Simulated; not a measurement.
Input (RI-MP2/def2-QZVPPD): A basis named .json is the Basis Set Exchange file of that set.

Input:
```yaml
crystal:
  periodic: [false, false, false]
  atoms:
    - {symbol: Rb, position_ang: [-0.00000000, -0.00000000, -1.22824055]}
    - {symbol: Cl, position_ang: [0.00000000, 0.00000000, 2.67322944]}
basis:
  gaussian:
    orbitals: def2-QZVPPD.json
    fitting: {mean_field: def2-universal-jkfit, correlation: def2-QZVPPD-RIFIT.json}
total_charge: 1
magnetization: {spin_polarized: true, initial_magnetization: 1}
correlation: {method: mp2, electrons: outside_noble_gas}
```

End of the output:

```
integrals: 0.05 GiB planned
239 factors; integrals over basis functions are off by at most 1.5e0 eV
363 factors; integrals over basis functions are off by at most 1.2e0 eV
mean field: 0.24 GiB planned
mean field evaluation 1: about -13146.3215 eV, gradient 1.5e1 eV
mean field evaluation 2: about -13147.2935 eV, gradient 5.3e0 eV
mean field evaluation 4: about -13147.3578 eV, gradient 3.3e-1 eV
mean field evaluation 8: about -13145.9505 eV, gradient 1.2e1 eV
mean field evaluation 16: about -13147.1988 eV, gradient 8.9e-1 eV
mean field evaluation 32: about -13147.3175 eV, gradient 2.4e0 eV
mean field -13147.35880384 eV, -483.1565244411 hartree, gradient 1.2e-6 eV, S^2 0.760639; 9 other end points of the search recorded, 0 dependent functions left out
9 core orbitals not correlated, not the lowest: weight in the atoms' cores, before any rotation towards them, 0.999 or more for the frozen orbitals, at most 0.001 for the correlated occupied ones
reference -13147.35880384 eV, -483.1565244411 hartree; 4, 3 occupied and 129, 130 virtual orbitals, 363 factors
second order -4.78909410 eV of doubles, -0.00000000 eV of singles
Total energy: -13152.14789794 eV, -483.3325204031 hartree
```
